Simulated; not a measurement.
Isomers of C$_{3}$H$_{3}$F$_{3}$O, relaxed with PBE0-D4/def2-TZVP; electronic energies, one conformer each and not always the lowest. Functionals use def2-TZVPP; CBS adds triple-zeta CCSD(T) − MP2 to the MP2 limit of def2-TZVPP and def2-QZVPP.

(1) Order them by energy at frozen-core CCSD(T)/CBS, lowest first. (Best estimate.)
A. `FC[C@@]1(F)O[C@H]1F`
B. `O=CCC(F)(F)F`
C. `FC(F)[C@H]1O[C@H]1F`

(2) How do PBE-D4, HF/CBS(def2), ωB97M-V, MP2/CBS(def2) place them (kcal/mol, against `O=CCC(F)(F)F`)? (An estimate is asked.)

## Answers

(1) B (0.0 kcal/mol), C (30.9 kcal/mol), A (33.3 kcal/mol).

(2) The calculation gave: 
| isomer | PBE-D4 | HF/CBS(def2) | ωB97M-V | MP2/CBS(def2) |
| --- | --- | --- | --- | --- |
| `FC(F)[C@H]1O[C@H]1F` | 27.7 | 35.6 | 30.5 | 30.3 |
| `FC[C@@]1(F)O[C@H]1F` | 29.4 | 38.4 | 32.6 | 32.9 |

Wall-clock times of runs on species here: CCSD(T)/def2-TZVPP single point (3 runs), 5.2 to 7.5 min each. They ran on 4 threads of Arm Neoverse V2 or Intel Xeon at 2.5 GHz (where recorded). Some shared hosts; development build.
